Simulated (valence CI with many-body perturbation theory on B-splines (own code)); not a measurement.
# Isoelectronic trend, 15 electrons, P to Og103+

Method: relativistic CI+MBPT: five valence electrons over a frozen Dirac-Fock core [Ne], radial functions for each j: 9 s, 9 p, 8 d, 6 f, 3 g, 1 h, with the one-electron correlation potential Σ1, the two-electron term Σ2, the three-electron term Σ3, Breit, model QED; selected CI, second order for the rest, scaled by the run's own slope (own B-spline code, finite nucleus). Basis and details of the method differ along the sequence, and some ions are missing.

Excitation energies in eV above the lowest level of each ion. Labels name the leading LS component, so a column can jump where levels mix; a blank means that no level of the computed list carries the label, and where several do, the lowest of them is shown. The ionisation energies from NIST are mostly theoretical or semi-empirical. By estimate, excited configurations hold to about 0.1 % in light ions and 0.5 % in heavy ones, terms of the ground configuration to 0.5 to 2 %, and small fine-structure intervals to 10 cm⁻¹ or more; near the neutral end and where shells cross, configurations can be misplaced by 0.1 to 0.6 eV.

| Ion | Lowest level | IE (eV) | IE, NIST (eV) | 3s²3p³ ²P°_3/2 | 3s²3p³ ²D°_5/2 | 3s²3p³ ²P°_1/2 | 3s3p⁴ ²S_1/2 | 3s²3p²3d ⁴F_3/2 | 3s²3p²3d ⁴F_5/2 | 3s²3p²3d ⁴D_1/2 |
| --- | --- | --- | --- | --- | --- | --- | --- | --- | --- | --- |
| P | 3s²3p³ ⁴S°_3/2 | 10.469 | 10.4867 | 2.348 | 1.428 | 2.337 |  |  |  |  |
| Sc6+ | 3s²3p³ ⁴S°_3/2 | 136.59 | 137.99 ± 0.25 | 6.274 | 3.777 | 6.161 | 32.51 | 34.31 | 34.43 | 35.63 |
| Co12+ | 3s²3p³ ⁴S°_3/2 | 374.59 | 378.5 ± 0.7 | 10.97 | 6.194 | 9.898 | 54.92 | 56.56 | 57.15 | 59.45 |
| As18+ | 3s²3p³ ⁴S°_3/2 | 721.97 | 728.9 ± 2.2 | 19.59 | 9.995 | 15.03 | 76.18 | 78.33 | 80.04 | 85.21 |
| Zr25+ | 3s²3p³ ⁴S°_3/2 | 1266.6 | 1277 ± 5 | 41.45 | 20.16 | 26.80 |  | 105.9 | 109.6 | 120.3 |
| Pd31+ | 3s²3p³ ²P°_3/2 | 1854.3 | 1869 ± 7 | 0 | 37.55 | 45.62 |  | 119.3 | 137.7 | 153.3 |
| Te37+ | 3s²3p³ ²P°_3/2 | 2554.4 | 2552 ± 4 | 0 | 66.40 | 75.96 | 178.3 | 143.9 | 172.0 | 203.9 |
| Ce43+ | 3s²3p³ ²P°_3/2 | 3368 | 3366 ± 4 | 0 | 110.9 | 122.0 | 243.8 | 167.1 |  | 270.1 |
| Gd49+ | 3s²3p³ ²P°_3/2 | 4296.5 | 4294 ± 4 | 0 | 176.7 | 189.3 | 331.4 | 357.5 |  | 357.7 |
| Yb55+ | 3s²3p³ ²P°_3/2 | 5341.7 | 5339 ± 5 | 0 | 270.6 | 284.8 | 448.5 | 474.0 | 471.0 | 473.9 |
| Os61+ | 3s²3p³ ²P°_3/2 | 6505.6 | 6503 ± 12 | 0 | 401.6 | 417.5 | 604.3 | 628.2 | 624.4 | 627.9 |
| Pb67+ | 3s²3p³ ²P°_3/2 | 7790.3 | 7790 ± 40 | 0 | 581.3 | 599.0 | 810.6 | 831.9 | 827.0 | 831.1 |
| Ac74+ | 3s²3p³ ²P°_3/2 | 9445.1 | 9440 ± 90 | 0 | 872.9 | 892.7 | 1135 | 1153 | 1146 | 1151 |
| Es84+ | 3s²3p³ ²P°_3/2 | 12109 | 12110 ± 200 | 0 | 1509 | 1532 | 1821 |  | 1823 | 1830 |
| Db90+ | 3s²3p³ ²P°_3/2 | 13882 | 13900 ± 300 | 0 | 2070 | 2095 |  | 2398 | 2409 | 2411 |
| Rg96+ | 3s²3p³ ²P°_3/2 | 15790 |  | 0 | 2825 | 2853 |  | 3179 | 3191 | 3193 |
| Og103+ | 3s²3p³ ²P°_3/2 | 18191 |  | 0 | 4060 | 4091 | 4439 | 4466 | 4456 | 4466 |

(1) Does the computed ground configuration or its J change in this range?

Shares of the ionisation energy in eV, for some of the ions:

| Ion | Σ1 | Σ2 | Σ3 | Breit | QED |
| --- | --- | --- | --- | --- | --- |
| P | 0.0889 | -0.0646 | -0.0158 | 0.00138 | 0.000736 |
| Co12+ | 0.596 | -0.125 | -0.208 | -0.0634 | 0.00362 |
| Zr25+ | 0.794 | -0.0372 | -0.316 | -0.519 | -0.00457 |
| Te37+ | 0.883 | 0.0325 | -0.379 | -1.50 | -0.0583 |
| Gd49+ | 0.933 | 0.0952 | -0.436 | -3.17 | -0.242 |
| Os61+ | 0.963 | 0.165 | -0.495 | -5.69 | -0.673 |
| Ac74+ | 0.984 | 0.262 | -0.572 | -9.48 | -1.64 |
| Db90+ | 0.996 | 0.404 | -0.713 | -15.6 | -4.09 |
| Og103+ | 1.00 | 0.583 | -0.906 | -21.7 | -7.90 |

Results:

(1) No, it stays 3s²3p³ with J = 3/2; its leading component is 93 % ⁴S° at the start and 50 % ²P° at the end, where the leading jj configuration holds 100 %.

Timing: 17 timed runs behind this took 2.6 to 15 min of wall time each (median 3.1 min), on one thread of various AMD EPYC, Arm Neoverse and Intel Xeon processors. The hosts were shared with other jobs, which can slow a run.
